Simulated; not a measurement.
The numbers below are computed, except where a source is named.
All-electron atom: Ts in [Rn] 5f14 6d(up 5, down 5) 7s2 7p5 (a chosen configuration; the ground configuration is not known). Code: a radial shooting solver on a logarithmic mesh with Libxc functionals. Model: scalar-relativistic Kohn-Sham, r2SCAN, spin-polarised, spherical densities, finite nucleus; open shells are filled with parallel spins first (spin-orbit coupling, left out, can overturn this in heavy ions); meta-GGA in the generalised Kohn-Sham scheme; Fermi nuclear charge, rms radius 6.13 fm (estimated from 0.836 A^(1/3) + 0.57 fm).

Normalised radial functions P(r) = r R(r), r in bohr:

```
   r/bohr * 6d down (the largest magnitude, 1.01, reaches the edge; | marks zero)
0.0008086                             *
0.0009489                             *
 0.001114                             *
 0.001307                             *
 0.001533                             *
 0.001785                             *
 0.002095                             *
 0.002458                             *
 0.002885                             *
 0.003386                             *
 0.003973                             *
 0.004625                             *
 0.005428                             *
  0.00637                             *
 0.007475                             *
 0.008772                             *
  0.01029                             *
  0.01198                             |*
  0.01406                             |*
   0.0165                             |*
  0.01937                             | *
  0.02273                             | *
  0.02646                             |  *
  0.03105                             |   *
  0.03644                             |    *
  0.04276                             |     *
  0.05018                             |      *
  0.05888                             |      *
  0.06855                             |      *
  0.08044                             |     *
   0.0944                             |   *
   0.1108                             *
     0.13                         *   |
   0.1526                     *       |
   0.1776                   *         |
   0.2084                    *        |
   0.2446                        *    |
    0.287                             |*
   0.3368                             |       *
   0.3921                             |            *
   0.4601                             |             *
     0.54                             |         *
   0.6337                             |*
   0.7436                   *         |
   0.8727          *                  |
    1.016    *                        |
    1.192  *                          |
    1.399    *                        |
    1.642         *                   |
    1.927              *              |
    2.261                    *        |
    2.632                       *     |
    3.089                          *  |
    3.625                            *|
    4.254                            *|
    4.992                             *
    5.858                             *
    6.819                             *
    8.003                             *
    9.391                             *
```

6d down: eigenvalue -31.991 eV, 3 radial nodes at r = 0.112, 0.281, 0.645 bohr, <r> = 1.35 bohr, 90 % of the charge inside 1.97 bohr.

Run time: the run behind this took 0.32 s of wall time on one thread (processor not recorded).
